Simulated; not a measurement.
A set of 12 reactions (ligand exchange), with CCSD(T)/CBS values in kJ/mol:

```csv
reaction,ΔE
`S[SiH2]C[SeH]` + CH₃OH → `CO[SiH2]S` + `C[SeH]`,-94.0
`OC(O)C[SiH3]` + `NCS` → `[SiH3]NCS` + `CC(O)O`,-56.6
`[GeH3][S][GeH3]` + `OCBCl` → `ClBC[O][GeH3]` + `[SH][GeH3]`,38.6
`C[O][GeH]([CH3])[SiH3]` + `N=C([SiH3])S` → `N=C([SiH3])S[SiH3]` + `C[O][GeH2][CH3]`,-36.4
`C[O][GeH]([CH3])[SiH3]` + `[OH][In]([SH])[O][SiH3]` → `[SiH3][O][In]([SH])[O][SiH3]` + `C[O][GeH2][CH3]`,-88.4
`CO[SiH](N)Cl` + H₂S → `N[SiH](S)Cl` + CH₃OH,46.7
`O[SiH2]S[SiH2]Cl` + `CNC` → `CN(C)[SiH2]O` + `S[SiH2]Cl`,9.7
`C=C(F)[SiH3]` + `C=C(O)Cl` → `C=C(Cl)O[SiH3]` + `C=CF`,-93.6
`N=CB(F)S` + `CNC` → `CN(C)B(F)S` + `C=N`,-116.9
`F[SiH2][O][GeH2][Cl]` + CH₃SH → `C[S][GeH2][Cl]` + `O[SiH2]F`,-5.4
`[OH][GeH2][CH2][SiH3]` + H–F → `[OH][GeH2][F]` + `C[SiH3]`,-71.1
`F[CH2][GeH3]` + H₂Se → `[GeH3][SeH]` + `CF`,-86.5
```

Isolated molecules relaxed with PBE0-D4/def2-TZVP; ΔE leaves out vibrations. CBS: MP2 limit from def2 TZ/QZ plus the TZ coupled-cluster correction, frozen cores. This one scheme is used for every species. Functionals use def2-TZVPP. def2 core potentials past Kr. For Ge, In, Se outer-core shells are correlated without core-valence functions, which leaves a few kJ/mol of doubt a bond. Scalar relativity is left out up to krypton. One conformer a species, not always the lowest.

(1) Give the mean, mean absolute and largest difference (level minus CCSD(T)/CBS, kJ/mol) for: PBE-D4, r2SCAN-D4, ωB97X-V, ωB97M-V, PBE, r2SCAN, HF/def2-TZVPP, MP2/def2-TZVPP, SCS-MP2/def2-TZVPP, CCSD/def2-TZVPP, CCSD(T)/def2-TZVPP, HF/def2-QZVPP, SCS-MP2/def2-QZVPP, CCSD/CBS(def2). (Best estimate.)

The largest T1 diagnostic in the set is 0.016, for `[OH][In]([SH])[O][SiH3]` (customary mark 0.02).

CCSD(T)/CBS is a level of theory with its own doubt, and the functionals carry their triple-zeta basis error, so these figures describe this set and don't rank the functionals.

Results:

(1) The calculation gave: 
| level | mean | mean absolute | largest |
| --- | --- | --- | --- |
| PBE-D4 | 4.6 | 9.8 | 28.6 |
| r2SCAN-D4 | -0.2 | 4.1 | -16.3 |
| ωB97X-V | -1.0 | 3.3 | -16.3 |
| ωB97M-V | -0.9 | 2.3 | -12.6 |
| PBE | 4.1 | 10.4 | 28.4 |
| r2SCAN | -0.3 | 4.5 | -18.4 |
| HF/def2-TZVPP | -9.6 | 15.5 | -36.9 |
| MP2/def2-TZVPP | -2.5 | 2.7 | -5.5 |
| SCS-MP2/def2-TZVPP | -3.9 | 5.9 | -11.2 |
| CCSD/def2-TZVPP | -1.3 | 4.4 | 7.9 |
| CCSD(T)/def2-TZVPP | -0.3 | 2.6 | -5.9 |
| HF/def2-QZVPP | -10.1 | 16.7 | -39.2 |
| SCS-MP2/def2-QZVPP | -3.9 | 5.3 | -11.9 |
| CCSD/CBS(def2) | -1.0 | 1.9 | -4.3 |

Wall times of runs on species here (2 to 15 atoms): PBE-D4/def2-TZVPP single point (44 runs), 0.2 to 8.5 s each on 2 to 4 threads, plus one NVIDIA H100 GPU for 2 of the runs; B97M-V/def2-TZVPP single point (35 runs), 0.45 to 29 s each on 2 to 4 threads; MP2/def2-QZVPP single point (34 runs), 3.4 to 49 s each on 2 to 4 threads, plus one NVIDIA H100 GPU for 4 of the runs; PBE0-D4/def2-TZVP vibrational analysis (35 runs), 1.2 s to 4.6 min each on 2 to 4 threads, plus one NVIDIA H100 GPU for 2 of the runs. They ran on various AMD EPYC, Arm Neoverse and Intel Xeon processors (where recorded). Some hosts and some GPUs were shared, so the times are rough. The program was a development build.
